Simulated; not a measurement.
System: CaCl, net charge 0, doublet state. SMILES: [Cl][Ca]

Atoms: Ca1, Cl2. Bonds: Ca1-Cl2.

Optimised bond lengths (Å) and angles (degrees) at several levels: HF/def2-TZVP with the program; PBE/def2-TZVP with the program; r2SCAN/def2-TZVP with the program; wB97X-V/def2-TZVP with the program; MP2/def2-TZVP with the program. The MP2 run uses a frozen core that includes the Ca 3s and 3p shells, so only the valence electrons are correlated.

```
coordinate  HF/def2-TZVP  PBE/def2-TZVP  r2SCAN/def2-TZVP  wB97X-V/def2-TZVP  MP2/def2-TZVP
----------  ------------  -------------  ----------------  -----------------  -------------
Ca1-Cl2            2.505          2.425             2.430         (withheld)          2.500
```

### Question
Complete the blanks.

### Answer

- Ca1-Cl2, wB97X-V/def2-TZVP: 2.446
